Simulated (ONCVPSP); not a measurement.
**No (Z = 102): variants of one ONCV potential**

Base potential:

nobelium, optimised norm-conserving Vanderbilt (ONCV), made with ONCVPSP 4.0.1 (PBE, scalar-relativistic). Core [Rn], reference 5f14 7s2. Waves: 7s: rc 3.35 bohr, ncon 3, nbas 7, qcut 2.5 1/bohr, 2 projectors, debl 3.2 Ha; p scattering state at 0.1 Ha: rc 3.05 bohr, ncon 4, nbas 8, qcut 2.9 1/bohr, 1 projector; d scattering state at 0.28 Ha: rc 3.45 bohr, ncon 3, nbas 8, qcut 3 1/bohr, 2 projectors, debl 1.8 Ha; 5f: rc 1.40 bohr, ncon 4, nbas 9, qcut 10.4 1/bohr, 2 projectors, debl 3.3 Ha. Local part: polynomial inside 1.25 bohr (lpopt 5, dvloc0 6 Ha). Core correction: Teter function, fcfact 3.25, rcfact 1.2.

In the d channel the program set the typed energies aside and used -0.009, 1.791 Ha.

Cutoffs, loose and tight: the cutoffs (Ha) at which the residual kinetic energy of the hardest occupied pseudo-wave falls to 1 and 0.1 mHa per electron. They do not see the model core or the augmentation charge, which bear on the density cutoff. Test errors are all-electron minus pseudo excitation energies from the reference, over the configurations 5f14 7s1; 5f14 7s0; 5f13 7s0; 5f14 7s1.5. A dash means not determined; rows that change the core or the reference have their own tests.

A true bound ghost makes a file unfit for plane-wave use even where its test errors are small: the radial tests pick states by their node count and pass the ghost by.

| change | outcome | cutoff, loose | cutoff, tight | bound ghosts | GHOST(+) flags above zero | largest test error (meV) |
| --- | --- | --- | --- | --- | --- | --- |
| base | generated, projector energies reset by the program | 52 Ha | 124 Ha | s, p | s, d | -574 |
| f: qcut 6.7 | generated, projector energies reset by the program | 193 Ha | 280 Ha | s, p | s, d | -550 |
| f: qcut 8.2 | generated, projector energies reset by the program | 174 Ha | 222 Ha | s, p | s, d | -561 |
| f: qcut 9.3 | generated, projector energies reset by the program | 116 Ha | 181 Ha | s, p | s, d | -569 |
| f: qcut 10.5 | generated, projector energies reset by the program | 52 Ha | 115 Ha | s, p | s, d | -574 |
| f: qcut 12.8 | generated, projector energies reset by the program | 64 Ha | 71 Ha | s, p | s, d | -582 |
| f: qcut 13.7 | generated, projector energies reset by the program | 68 Ha | 77 Ha | s, p | s, d | -582 |

(1) What comes out with this change to the base: f: qcut 15.2?

## Answers

(1) outcome: generated, projector energies reset by the program; cutoff, loose: 76 Ha; cutoff, tight: 87 Ha; bound ghosts: s, p; GHOST(+) flags above zero: s, d; largest test error (meV): -585.

Reading the sweep of the qcut of the f channel (base included, trends over the rows without a ghost): Bound ghosts are found at 6.7, 8.2, 9.3, 10.4, 10.5, 12.8, 13.7, 15.2 1/bohr. Every judged row has one, so this setting neither creates nor removes them.

Run times: 7 timed runs behind this needed 6.3 to 6.5 s of wall time each (median 6.4 s), on one thread (processor not recorded).
